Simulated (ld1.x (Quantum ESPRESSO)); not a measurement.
Building the PAW potential for europium (Eu) (BLYP, scalar-relativistic).

The input file (ld1.x (Quantum ESPRESSO) 7.5):

```
&input
   title='Eu', zed=63., rel=1, dft='BLYP', iswitch=3,
   config='[Xe] 4f7 5d0 6s2 6p0',
   nld=3, rlderiv=4.25, eminld=-5.0, emaxld=5.0, deld=0.02
 /
 &inputp
   pseudotype=3, lpaw=.true., tm=.true., lloc=-1, rcloc=2.15,
   nlcc=.false.,
   which_augfun='BESSEL', rmatch_augfun=2.05,
   file_pseudopw='Eu.UPF', file_wfcaegen='ae.wfc', file_wfcncgen='nc.wfc', file_beta='beta', file_chi='chi', file_wfcusgen='us.wfc'
 /
6
5S  1  0   2.00   0.00  2.00  2.20  0.0
6S  2  0   2.00   0.00  2.00  2.20  0.0
5P  2  1   6.00   0.00  2.35  2.95  0.0
6P  3  1   0.00   0.00  2.35  2.95  0.0
5D  3  2   0.00   0.00  3.70  3.90  0.0
5D  3  2   0.00   1.85  3.70  3.90  0.0
 &test
   configts(1)='5s2 5p6 5d0 6s2 6p0'
 /
```

Command:

```bash
ld1.x < Eu.in > Eu.out
```

Resulting log (shortened: banner, matrices, multipoles, cross overlaps and the repeated all-electron block are left out):

```
Program LD1 v.7.5
     --------------------------- All-electron run ----------------------------

     Eu
     scalar relativistic calculation

     atomic number is 63.00
     dft =BLYP   lsd =0 sic =0 latt =0  beta=0.20 tr2=1.0E-14
     Exchange-correlation= BLYP
                           (   1   3   1   3   0   0   0)
     mesh =1261 r(mesh) = 100.16965 a.u. xmin = -7.00 dx = 0.01250
     1 Ry =  13.60569312 eV, c = 137.03599908

     n l     nl                  e(Ry)          e(Ha)          e(eV)
     1 0     1S 1( 2.00)     -3555.6559     -1777.8280    -48377.1636
     2 0     2S 1( 2.00)      -583.8730      -291.9365     -7943.9965
     2 1     2P 1( 6.00)      -520.2065      -260.1033     -7077.7703
     3 0     3S 1( 2.00)      -128.4539       -64.2270     -1747.7045
     3 1     3P 1( 6.00)      -108.6456       -54.3228     -1478.1990
     4 0     4S 1( 2.00)       -25.4749       -12.7375      -346.6043
     4 1     4P 1( 6.00)       -18.9598        -9.4799      -257.9614
     3 2     3D 1(10.00)       -82.1668       -41.0834     -1117.9367
     5 0     5S 1( 2.00)        -3.2653        -1.6326       -44.4264
     5 1     5P 1( 6.00)        -1.7290        -0.8645       -23.5241
     4 2     4D 1(10.00)        -9.8881        -4.9440      -134.5342
     4 3     4F 1( 7.00)        -0.1828        -0.0914        -2.4873
     5 2     5D 1( 0.00)        -0.1043        -0.0521        -1.4189
     6 0     6S 1( 2.00)        -0.2568        -0.1284        -3.4934
     6 1     6P 1( 0.00)        -0.0774        -0.0387        -1.0526

     final scf error:  5.3E-15 reached in  28 iterations

     Etot =  -21689.749728 Ry,  -10844.874864 Ha, -295104.078718 eV

     Ekin =   23239.786747 Ry,   11619.893374 Ha,  316193.406727 eV
     Encl =  -52868.073304 Ry,  -26434.036652 Ha, -719306.781384 eV
     Eh   =    8424.131446 Ry,    4212.065723 Ha,  114616.147286 eV
     Exc  =    -485.594617 Ry,    -242.797309 Ha,   -6606.851347 eV

     normalization and overlap integrals

     s(1S/1S) =  1.000000  <r> =   0.0223  <r2> =    0.0007  r(max) =   0.0142
     s(2S/2S) =  1.000000  <r> =   0.0951  <r2> =    0.0107  r(max) =   0.0806
     s(2P/2P) =  1.000000  <r> =   0.0839  <r2> =    0.0086  r(max) =   0.0652
     s(3S/3S) =  1.000000  <r> =   0.2496  <r2> =    0.0712  r(max) =   0.2275
     s(3P/3P) =  1.000000  <r> =   0.2480  <r2> =    0.0713  r(max) =   0.2247
     s(4S/4S) =  1.000000  <r> =   0.5660  <r2> =    0.3616  r(max) =   0.5256
     s(4P/4P) =  1.000000  <r> =   0.5994  <r2> =    0.4087  r(max) =   0.5526
     s(3D/3D) =  1.000000  <r> =   0.2259  <r2> =    0.0600  r(max) =   0.1839
     s(5S/5S) =  1.000000  <r> =   1.3804  <r2> =    2.1468  r(max) =   1.2298
     s(5P/5P) =  1.000000  <r> =   1.6332  <r2> =    3.0410  r(max) =   1.4111
     s(4D/4D) =  1.000000  <r> =   0.6542  <r2> =    0.4968  r(max) =   0.5737
     s(4F/4F) =  1.000001  <r> =   0.9800  <r2> =    1.3592  r(max) =   0.5882
     s(5D/5D) =  1.000000  <r> =   3.3854  <r2> =   14.6442  r(max) =   2.1855
     s(6S/6S) =  1.000000  <r> =   4.2464  <r2> =   20.5854  r(max) =   3.5586
     s(6P/6P) =  1.000000  <r> =   6.2257  <r2> =   45.1186  r(max) =   4.9872

     ------------------------ End of All-electron run ------------------------

     --------------------- Generating PAW atomic setup --------------------

      Generating local potential from pseudized AE potential:
      Matching radius rcloc =   2.1500

      Local pseudo, rcloc= 2.132 Estimated cut-off energy=     5.50 Ry

      Computing core charge for PAW:

       r > 1.06 : true rho core
       r < 1.06 : rho core = a sin(br)/r    a=  18.29  b=   2.50

      Integrated core pseudo-charge :  11.34
      Wfc-us  5S rcutus= 2.186  Estimated cut-off energy=    11.48 Ry
      Wfc-us  6S rcutus= 2.186  Estimated cut-off energy=    23.02 Ry
      Wfc-us  5P rcutus= 2.950  Estimated cut-off energy=    10.01 Ry
      Wfc-us  6P rcutus= 2.950  Estimated cut-off energy=    18.79 Ry
      Wfc-us  5D rcutus= 3.884  Estimated cut-off energy=     7.62 Ry
      Wfc-us  5D rcutus= 3.884  Estimated cut-off energy=     8.29 Ry

     Required augmentation: BESSEL   radius:    2.050000
     Suggested rho cutoff for augmentation:  23.55 Ry

     Estimated PAW energy = -534.472018 Ryd

     ------------------- End of pseudopotential generation -------------------

     Computing logarithmic derivative in   4.26582
     Message from routine run_pseudo:
     Warning: convergence not achieved
     Computing logarithmic derivative in   4.26582
     Computing the partial wave expansion
     R is outside the sphere for l=    0 j= 0.00
     R is outside the sphere for l=    0 j= 0.00
     R is outside the sphere for l=    1 j= 0.00
     R is outside the sphere for l=    1 j= 0.00
     R is outside the sphere for l=    2 j= 0.00
     R is outside the sphere for l=    2 j= 0.00

     ---------------------- Testing the pseudopotential ----------------------

     Eu
     scalar relativistic calculation

     atomic number is 63.00   valence charge is 10.00
     dft = SLA  LYP  B88  BLYP   lsd =0 sic =0 latt =0  beta=0.20 tr2=1.0E-14
     mesh =1261 r(mesh) = 100.16965 xmin = -7.00 dx = 0.01250

     n l     nl             e AE (Ry)        e PS (Ry)    De AE-PS (Ry)
     1 0     5S   1( 2.00)       -3.26528       -3.27164        0.00636  !
     2 1     5P   1( 6.00)       -1.72899       -1.73488        0.00588  !
     3 2     5D   1( 0.00)       -0.10429       -0.10506        0.00077
     2 0     6S   1( 2.00)       -0.25676       -0.25561       -0.00115
     3 1     6P   1( 0.00)       -0.07737       -0.07490       -0.00247

     eps = 8.5E-12  iter =201

     Etot =  -21689.749728 Ry,  -10844.874864 Ha, -295104.078718 eV
     Etotps =  -534.453620 Ry,    -267.226810 Ha,   -7271.611938 eV

     Ekin =     125.053175 Ry,      62.526588 Ha,    1701.435128 eV
     Encl =    -220.110316 Ry,    -110.055158 Ha,   -2994.753409 eV
     Ehrt =      46.177442 Ry,      23.088721 Ha,     628.276102 eV
     Ecxc =    -485.573921 Ry,    -242.786961 Ha,   -6606.569759 eV

     ---------------------- End of pseudopotential test ----------------------
```

The ghost test of this file was not conclusive. Its overlap operator is not positive definite in a basis up to 400 Ry (lowest eigenvalue p -0.47), so the file is unfit for use: the generalised eigenproblem breaks down once the basis is large enough, and its test numbers describe a broken file.

Generation and configuration tests took about 4.2 s on one core of a shared server CPU.

Transferability test of the new file with ld1.x, input:

```
&input
   title='Eu', zed=63., rel=1, dft='BLYP', iswitch=2,
   config='[Xe] 4f7 5d0 6s2 6p0'
 /
 &test
   file_pseudo='Eu.UPF', nconf=8,
   configts(1)='5s2 5p6 5d0 6s2 6p0',
   configts(2)='5s2 5p6 5d0 6s1 6p0',
   configts(3)='5s2 5p6 5d0 6s0 6p0',
   configts(4)='5s2 5p6 5d0 6s1.5 6p0',
   configts(5)='5s2 5p6 5d0 6s0 6p2',
   configts(6)='5s2 5p6 5d0 6s1 6p1',
   configts(7)='5s2 5p5 5d0 6s2 6p0',
   configts(8)='5s2 5p6 5d1 6s0 6p0'
 /
```

```bash
ld1.x < Eu.test.in > Eu.test.out
```

Pseudopotential blocks of its output, shortened (energy terms left out; the distinct warnings before each block abridged to one line each):

```
     Warning: convergence not achieved
     ---------------------- Testing the pseudopotential ----------------------

     n l     nl             e AE (Ry)        e PS (Ry)    De AE-PS (Ry)
     1 0     5S   1( 2.00)       -3.26528       -3.27164        0.00636  !
     2 1     5P   1( 6.00)       -1.72899       -1.73488        0.00588  !
     3 2     5D   1( 0.00)       -0.10429       -0.10506        0.00077
     2 0     6S   1( 2.00)       -0.25676       -0.25561       -0.00115
     3 1     6P   1( 0.00)       -0.07737       -0.07490       -0.00247

     eps = 1.4E-10  iter =201

     Etot =  -21689.749728 Ry,  -10844.874864 Ha, -295104.078719 eV
     Etotps =  -534.453620 Ry,    -267.226810 Ha,   -7271.611938 eV

     ---------------------- End of pseudopotential test ----------------------

          Warning: convergence not achieved
     ---------------------- Testing the pseudopotential ----------------------

     n l     nl             e AE (Ry)        e PS (Ry)    De AE-PS (Ry)
     1 0     5S   1( 2.00)       -3.72793       -3.74407        0.01614  !
     2 1     5P   1( 6.00)       -2.19000       -2.20360        0.01359  !
     3 2     5D   1( 0.00)       -0.51980       -0.52430        0.00450
     2 0     6S   1( 1.00)       -0.62957       -0.62848       -0.00109
     3 1     6P   1( 0.00)       -0.39154       -0.38731       -0.00424

     eps = 1.1E-10  iter =201

     Etot =  -21689.311281 Ry,  -10844.655640 Ha, -295098.113335 eV
     Etotps =  -534.015063 Ry,    -267.007531 Ha,   -7265.645070 eV
     dEtot_ae =       0.438448 Ry
     dEtot_ps =       0.438557 Ry,   Delta E=      -0.000109 Ry

     ---------------------- End of pseudopotential test ----------------------
```

The test run then stopped with an error in new_paw_hamiltonian: “negative rho”.
